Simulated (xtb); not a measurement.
C3H3, charge +1, singlet, from a rough starting geometry (a state made from the parent by changing its charge); xtb with GFN2-xTB.

Here is a job for xtb.
```
$ xtb mol.xyz --gfn 2 --chrg 1 --opt vtight --json

# file mol.xyz
6

C      1.50388774    -0.21683483     0.20759109
C      0.25814965    -0.01246270     0.10751694
C     -1.12404719     0.16397291    -0.07852581
H      2.54813095    -0.40817763     0.24079882
H     -1.42451264     0.92291377    -0.68522794
H     -1.79534770    -0.53614981     0.25582569
```

### Question
Write the output that xtb gives for this input, abridged.

### Answer

```
   ID    Z sym.   atoms
    1    6 C      1-3
    2    1 H      4-6

           -------------------------------------------------
          |                Calculation Setup                |
           -------------------------------------------------

           -------------------------------------------------
          |                 G F N 2 - x T B                 |
           -------------------------------------------------

          ...................................................
          :                      SETUP                      :
          :.................................................:
          :  # basis functions                  15          :
          :  # atomic orbitals                  15          :
          :  # shells                            9          :
          :  # electrons                        14          :
          :  max. iterations                   250          :
          :  Hamiltonian                  GFN2-xTB          :
          :  restarted?                      false          :
          :  GBSA solvation                  false          :
          :  PC potential                    false          :
          :  electronic temp.          300.0000000     K    :
          :  accuracy                    1.0000000          :
          :  -> integral cutoff          0.2500000E+02      :
          :  -> integral neglect         0.1000000E-07      :
          :  -> SCF convergence          0.1000000E-05 Eh   :
          :  -> wf. convergence          0.1000000E-03 e    :
          :  Broyden damping             0.4000000          :
          :  net charge                          1          :
          :  unpaired electrons                  0          :
          ...................................................

 iter      E             dE          RMSdq      gap      omega  full diag
   1     -7.4701408 -0.747014E+01  0.109E+01    1.96       0.0  T
   2     -7.4536702  0.164705E-01  0.662E+00    1.28       1.0  T
   3     -7.1724041  0.281266E+00  0.609E+00    2.26       1.0  T
   4     -7.4473822 -0.274978E+00  0.262E+00    1.80       1.0  T
   5     -7.4823790 -0.349967E-01  0.767E-01    1.60       1.0  T
   6     -7.4848864 -0.250747E-02  0.327E-01    1.53       1.0  T
   7     -7.4851070 -0.220598E-03  0.131E-01    1.51       1.0  T
   8     -7.4851812 -0.741080E-04  0.109E-02    1.49       3.8  T
   9     -7.4851816 -0.487336E-06  0.851E-03    1.49       4.8  T
[...]
 * total energy  :    -7.3039221 Eh     change       -0.3053202E-10 Eh
 * total energy  :    -7.3157996 Eh     change       -0.1187758E-01 Eh
 * total energy  :    -7.3123316 Eh     change        0.3468046E-02 Eh
 * total energy  :    -7.3172093 Eh     change       -0.4877725E-02 Eh
 * total energy  :    -7.3173180 Eh     change       -0.1087259E-03 Eh
 * total energy  :    -7.3174011 Eh     change       -0.8303021E-04 Eh
 * total energy  :    -7.3174463 Eh     change       -0.4519548E-04 Eh
 * total energy  :    -7.3174681 Eh     change       -0.2184654E-04 Eh
 * total energy  :    -7.3174726 Eh     change       -0.4446886E-05 Eh
 * total energy  :    -7.3174738 Eh     change       -0.1222063E-05 Eh
 * total energy  :    -7.3174743 Eh     change       -0.4700491E-06 Eh
 * total energy  :    -7.3174743 Eh     change       -0.2049782E-07 Eh
   *** GEOMETRY OPTIMIZATION CONVERGED AFTER 12 ITERATIONS ***
         :: total energy              -7.317474277236 Eh    ::
[...]
                  HL-Gap            0.0570996 Eh            1.5538 eV
             Fermi-level           -0.6745918 Eh          -18.3566 eV

     #   Z          covCN         q      C6AA      α(0)
     1   6 C        1.909     0.098    28.664     8.646
     2   6 C        1.961     0.123    28.055     8.554
     3   6 C        2.831     0.078    26.258     8.397
     4   1 H        0.927     0.246     0.892     1.477
     5   1 H        0.925     0.228     0.969     1.540
     6   1 H        0.925     0.228     0.969     1.540

 Mol. C6AA /au·bohr⁶  :        349.147346
 Mol. C8AA /au·bohr⁸  :       9016.190919
 Mol. α(0) /au        :         30.152849

Wiberg/Mayer (AO) data.
largest (>0.10) Wiberg bond orders for each atom

 ---------------------------------------------------------------------------
     #   Z sym  total        # sym  WBO       # sym  WBO       # sym  WBO
 ---------------------------------------------------------------------------
     1   6 C    3.690 --     2 C    2.386     4 H    0.920     3 C    0.306
     2   6 C    3.983 --     1 C    2.386     3 C    1.581
     3   6 C    3.708 --     2 C    1.581     5 H    0.904     6 H    0.904
                             1 C    0.306
     4   1 H    0.939 --     1 C    0.920
     5   1 H    0.948 --     3 C    0.904
     6   1 H    0.948 --     3 C    0.904
 ---------------------------------------------------------------------------

Topologies differ in total number of bonds
Writing topology from bond orders to xtbtopo.mol

molecular dipole:
                 x           y           z       tot (Debye)
 q only:       -0.035      -0.024       0.012
   full:       -0.036      -0.024       0.012       0.115
molecular quadrupole (traceless):
                xx          xy          yy          xz          yz          zz
 q only:       10.032      -2.041      -4.533       1.649      -1.212      -5.499
  q+dip:       13.325      -2.641      -5.846       2.152      -2.006      -7.478
   full:       10.327      -2.194      -4.884       1.747      -0.753      -5.444

optimized geometry written to: xtbopt.xyz

           -------------------------------------------------
          | TOTAL ENERGY               -7.317474277236 Eh   |
          | GRADIENT NORM               0.000069412812 Eh/α |
          | HOMO-LUMO GAP               1.553758838985 eV   |
           -------------------------------------------------

normal termination of xtb
```
